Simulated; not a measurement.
Results at the PBE0-D4/def2-TZVP geometry: HOMO–LUMO gap (ωB97M-V/def2-TZVPP) 11.45 eV; size of the dipole moment (ωB97M-V/def2-TZVPP) 1.28 D; HOMO–LUMO gap (PBE/def2-TZVPP) 5.12 eV.

Each molecule was computed in one conformer, which needn't be the lowest.

(1) Which molecule gave them?
A. `O=C1C[SiH]1[SiH3]`
B. `O[SiH]1OCS1`
C. `FB1OC[SiH]1Cl`
D. `[InH2][B]1CN1`

Results:

(1) B. The others give `[InH2][B]1CN1`: 8.94, 1.68, 3.57; `FB1OC[SiH]1Cl`: 11.08, 1.87, 4.71; `O=C1C[SiH]1[SiH3]`: 9.04, 2.99, 2.43.

Wall times of runs on species here: PBE0-D4/def2-TZVP vibrational analysis (3 runs), 2.4 to 2.8 min each. They ran on 2 to 4 threads of Arm Neoverse V2 or Intel Xeon Platinum 8259CL (where recorded). Some shared hosts; development build.
